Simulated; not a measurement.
Born–Oppenheimer molecular dynamics of C₃H₉ClSi₂ (15 atoms, charge 0, multiplicity 1). It starts from a relaxed structure.

Level of theory: RKS r2SCAN-D4/STO-3G.

```yaml
ensemble: NVT, Nosé–Hoover chain
time_step: 0.25 fs
steps_asked: 82
set_temperature: 700 K
thermostat: time constant 20 fs, chain length 1
seed: 835689
```

Frames 0.25 fs apart, positions in Å.

Velocities at 17.5 fs (Å/ps):

```
C 5.49 1.54 -1.05
C -3.70 2.45 9.74
Cl -1.96 -1.30 -1.91
Si 0.15 2.08 -3.95
Si 1.84 3.54 3.57
C 7.09 -6.45 -5.69
H 2.16 -16.53 3.42
H -12.23 -21.37 -16.93
H 17.10 6.97 38.01
H -17.57 -24.22 11.80
H 1.15 -11.22 21.00
H -46.65 -17.28 -29.22
H 8.65 9.23 -5.71
H -38.44 -13.32 21.25
H -6.39 6.28 -1.29
```

```xyz
15
Properties=species:S:1:pos:R:3 time_fs=17.5 energy_less_start_eV=0.566 T=473
C -2.010 -1.062 1.921
C -1.312 -0.128 1.247
Cl -0.309 1.068 2.207
Si -1.117 0.090 -0.620
Si 0.994 -0.381 -1.197
C 2.255 0.949 -0.716
H -2.635 -1.762 1.403
H -1.868 -1.029 3.044
H -1.447 1.482 -1.034
H -1.958 -0.939 -1.150
H 1.469 -1.734 -1.115
H 0.824 -0.100 -2.593
H 2.584 1.072 0.294
H 1.848 1.879 -1.083
H 3.163 0.876 -1.327
15
Properties=species:S:1:pos:R:3 time_fs=17.8 energy_less_start_eV=0.541 T=492
C -2.009 -1.061 1.920
C -1.313 -0.127 1.249
Cl -0.309 1.068 2.207
Si -1.117 0.090 -0.621
Si 0.994 -0.380 -1.196
C 2.256 0.948 -0.718
H -2.635 -1.766 1.404
H -1.871 -1.035 3.039
H -1.442 1.483 -1.024
H -1.963 -0.945 -1.147
H 1.470 -1.737 -1.110
H 0.812 -0.105 -2.600
H 2.586 1.075 0.292
H 1.838 1.875 -1.078
H 3.162 0.878 -1.327
15
Properties=species:S:1:pos:R:3 time_fs=18.0 energy_less_start_eV=0.520 T=510
C -2.008 -1.061 1.920
C -1.313 -0.127 1.252
Cl -0.310 1.068 2.207
Si -1.117 0.091 -0.622
Si 0.995 -0.379 -1.195
C 2.258 0.946 -0.719
H -2.635 -1.771 1.404
H -1.875 -1.041 3.034
H -1.438 1.484 -1.014
H -1.968 -0.951 -1.145
H 1.470 -1.740 -1.104
H 0.801 -0.109 -2.608
H 2.588 1.077 0.292
H 1.828 1.873 -1.072
H 3.160 0.879 -1.327
15
Properties=species:S:1:pos:R:3 time_fs=18.2 energy_less_start_eV=0.505 T=524
C -2.006 -1.060 1.920
C -1.315 -0.126 1.254
Cl -0.310 1.067 2.206
Si -1.117 0.091 -0.623
Si 0.995 -0.378 -1.194
C 2.260 0.944 -0.721
H -2.635 -1.776 1.405
H -1.879 -1.047 3.028
H -1.434 1.484 -1.004
H -1.973 -0.957 -1.142
H 1.470 -1.743 -1.098
H 0.789 -0.114 -2.616
H 2.590 1.079 0.292
H 1.818 1.871 -1.067
H 3.159 0.879 -1.328
15
Properties=species:S:1:pos:R:3 time_fs=18.5 energy_less_start_eV=0.497 T=534
C -2.004 -1.060 1.920
C -1.315 -0.125 1.256
Cl -0.311 1.067 2.205
Si -1.117 0.092 -0.624
Si 0.996 -0.377 -1.193
C 2.262 0.943 -0.722
H -2.635 -1.782 1.406
H -1.884 -1.054 3.022
H -1.430 1.484 -0.994
H -1.978 -0.963 -1.140
H 1.470 -1.746 -1.092
H 0.778 -0.119 -2.624
H 2.592 1.081 0.293
H 1.807 1.869 -1.061
H 3.158 0.880 -1.328
15
Properties=species:S:1:pos:R:3 time_fs=18.8 energy_less_start_eV=0.499 T=538
C -2.003 -1.059 1.920
C -1.317 -0.125 1.259
Cl -0.311 1.067 2.205
Si -1.117 0.092 -0.625
Si 0.996 -0.376 -1.192
C 2.264 0.941 -0.724
H -2.636 -1.788 1.406
H -1.889 -1.061 3.015
H -1.425 1.483 -0.984
H -1.983 -0.968 -1.138
H 1.470 -1.749 -1.086
H 0.768 -0.124 -2.632
H 2.594 1.083 0.295
H 1.796 1.867 -1.054
H 3.157 0.880 -1.329
15
Properties=species:S:1:pos:R:3 time_fs=19.0 energy_less_start_eV=0.509 T=538
C -2.001 -1.058 1.920
C -1.317 -0.124 1.261
Cl -0.312 1.066 2.205
Si -1.117 0.093 -0.626
Si 0.997 -0.375 -1.192
C 2.265 0.939 -0.726
H -2.636 -1.793 1.407
H -1.894 -1.068 3.008
H -1.421 1.482 -0.974
H -1.989 -0.973 -1.136
H 1.470 -1.752 -1.080
H 0.757 -0.130 -2.639
H 2.595 1.085 0.296
H 1.785 1.866 -1.048
H 3.156 0.880 -1.330
15
Properties=species:S:1:pos:R:3 time_fs=19.2 energy_less_start_eV=0.529 T=531
C -1.999 -1.057 1.920
C -1.318 -0.123 1.263
Cl -0.312 1.066 2.204
Si -1.117 0.093 -0.626
Si 0.998 -0.374 -1.191
C 2.267 0.938 -0.728
H -2.637 -1.799 1.408
H -1.900 -1.076 3.002
H -1.417 1.481 -0.964
H -1.994 -0.978 -1.134
H 1.470 -1.755 -1.073
H 0.747 -0.135 -2.646
H 2.597 1.086 0.299
H 1.774 1.865 -1.042
H 3.156 0.879 -1.331
15
Properties=species:S:1:pos:R:3 time_fs=19.5 energy_less_start_eV=0.558 T=520
C -1.998 -1.057 1.921
C -1.319 -0.122 1.265
Cl -0.313 1.066 2.204
Si -1.117 0.094 -0.627
Si 0.998 -0.373 -1.190
C 2.269 0.936 -0.730
H -2.637 -1.805 1.409
H -1.906 -1.084 2.995
H -1.414 1.480 -0.954
H -2.000 -0.982 -1.132
H 1.469 -1.757 -1.066
H 0.737 -0.141 -2.653
H 2.598 1.087 0.301
H 1.763 1.865 -1.035
H 3.157 0.878 -1.333
15
Properties=species:S:1:pos:R:3 time_fs=19.8 energy_less_start_eV=0.593 T=504
C -1.996 -1.056 1.921
C -1.320 -0.122 1.267
Cl -0.314 1.065 2.203
Si -1.117 0.094 -0.628
Si 0.999 -0.372 -1.189
C 2.270 0.934 -0.731
H -2.637 -1.810 1.410
H -1.912 -1.092 2.990
H -1.410 1.478 -0.944
H -2.005 -0.986 -1.131
H 1.469 -1.760 -1.059
H 0.728 -0.147 -2.659
H 2.599 1.088 0.304
H 1.752 1.864 -1.028
H 3.158 0.877 -1.335
15
Properties=species:S:1:pos:R:3 time_fs=20.0 energy_less_start_eV=0.634 T=485
C -1.994 -1.055 1.921
C -1.321 -0.121 1.269
Cl -0.314 1.065 2.203
Si -1.117 0.095 -0.629
Si 0.999 -0.371 -1.189
C 2.272 0.933 -0.733
H -2.636 -1.815 1.411
H -1.918 -1.101 2.984
H -1.406 1.476 -0.934
H -2.010 -0.989 -1.129
H 1.468 -1.762 -1.052
H 0.719 -0.154 -2.665
H 2.600 1.089 0.306
H 1.742 1.863 -1.022
H 3.159 0.876 -1.337
15
Properties=species:S:1:pos:R:3 time_fs=20.2 energy_less_start_eV=0.678 T=464
C -1.992 -1.055 1.921
C -1.322 -0.120 1.270
Cl -0.315 1.065 2.202
Si -1.117 0.095 -0.629
Si 1.000 -0.370 -1.188
C 2.273 0.931 -0.735
H -2.636 -1.820 1.412
H -1.925 -1.109 2.980
H -1.403 1.474 -0.924
H -2.015 -0.991 -1.128
H 1.467 -1.763 -1.045
H 0.711 -0.160 -2.670
H 2.601 1.089 0.309
H 1.731 1.863 -1.014
H 3.160 0.875 -1.340
```

Of the whole run (20 fs, mean temperature of the second half 404 K): The conserved energy stayed within 0.081 meV per atom of its start (net change 0.074 meV per atom), so the integration is sound. The mean temperature of the second half is 42 % below the set value. A run of 0.021 ps of so small a system gives no equilibrium averages. Limits of this set-up: minimal basis.

Run time: 9.1 min on 1 thread of Arm Neoverse V1, on a shared host, peak memory 0.14 GiB.
